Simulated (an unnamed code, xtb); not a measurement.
System: WCl₂, net charge 0, triplet state. The spin state was set by rule; other spins were not relaxed. The unrestricted HF and r2SCAN solutions are heavily spin-contaminated (⟨S²⟩ = 2.96 and 2.64), while the SVWN5 one is close to a pure triplet (2.01). SMILES: [Cl][W][Cl]

Atoms: W1, Cl2, Cl3. Bonds: W1-Cl2, W1-Cl3. Every optimisation started from a linear geometry, where symmetry leaves no bending force, so the angles below do not show that the linear form is a minimum.

Optimised bond lengths (Å) and angles (degrees) at several levels: GFN-FF with xtb; GFN1-xTB with xtb; HF/def2-TZVP with the unnamed code; SVWN5/def2-TZVP with the unnamed code; r2SCAN/def2-TZVP with the unnamed code.

```
coordinate  GFN-FF  GFN1-xTB  HF/def2-TZVP  SVWN5/def2-TZVP  r2SCAN/def2-TZVP
----------  ------  --------  ------------  ---------------  ----------------
W1-Cl2       2.189     2.250         2.325            2.187             2.246
Cl2-W1-Cl3   180.0     180.0         180.0            180.0             180.0
```
